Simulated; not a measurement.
`N#C[SiH](Cl)[SiH2]F` + `N=CF` → `F/C=N/[SiH2]F` + `N#C[SiH2]Cl` at 298.15 K and 1 bar (cleavage of the Si–Si bond).

Program: an electronic-structure code. Geometries: PBE0-D4/def2-TZVP. ΔE: electronic, gas phase. CBS: MP2 limit from def2 TZ/QZ plus the TZ coupled-cluster correction, frozen cores. This one scheme is used for every species. One conformer a species, not always the lowest.

| species | CCSD(T)/CBS energy (Eh) | H − E (kJ/mol) | S (J/(mol·K)) |
| --- | --- | --- | --- |
| `N#C[SiH](Cl)[SiH2]F` | -1232.38364 | 128.5 | 393.5 |
| `N=CF` | -193.72220 | 98.3 | 248.2 |
| `F/C=N/[SiH2]F` | -583.28846 | 133.9 | 325.7 |
| `N#C[SiH2]Cl` | -842.84721 | 87.3 | 307.3 |

H − E and S are ideal-gas, rigid-rotor, harmonic terms from PBE0-D4/def2-TZVP, for one conformer and one mirror image of each species. 1 Eh = 2625.50 kJ/mol, R = 8.31446 J/(mol·K).

Q: By hand: ΔE, ΔH, ΔS and ΔG.

A: ΔE = (-583.28846) + (-842.84721) − (-1232.38364) − (-193.72220) = -0.02983 Eh = -78.3 kJ/mol. Δ(H − E) = 133.9 + 87.3 − 128.5 − 98.3 = -5.6, so ΔH = -83.9 kJ/mol. ΔS = 325.7 + 307.3 − 393.5 − 248.2 = -8.7 J/(mol·K). ΔG = -83.9 − 298.15 × (-8.7)/1000 = -81.3 kJ/mol.

Q: By hand: the equilibrium constant, and the temperature at which ΔG would vanish if ΔH and ΔS stayed fixed.

A: log₁₀ K = −ΔG/(RT ln 10) = 14.2. ΔG = 0 at ΔH/ΔS = 9644 K, far beyond where these terms or the molecules hold.

The number of gas molecules stays the same, so ΔS is small and ΔH decides. A doubt of 5 kJ/mol in ΔE shifts log₁₀ K by 0.9 here. Other conformers and mirror images would add mixing entropy, several J/(mol·K) or more a flexible species. Modes under 60 cm⁻¹, often nearly free rotors, make the harmonic entropy too high. These are equilibria of isolated gas molecules and say nothing of rates. Largest T1 diagnostic: 0.013 (customary marks: 0.02 for closed shells, 0.045 for open ones).

Wall-clock times of runs on species here (5 to 9 atoms): PBE0-D4/def2-TZVP relaxation (4 runs), 7 to 37 s each; PBE0-D4/def2-TZVP vibrational analysis (4 runs), 18 s to 2.9 min each. They ran on 2 to 4 threads of Arm Neoverse V1 or Arm Neoverse V2 (where recorded). Some hosts were shared, and the program was a development build.
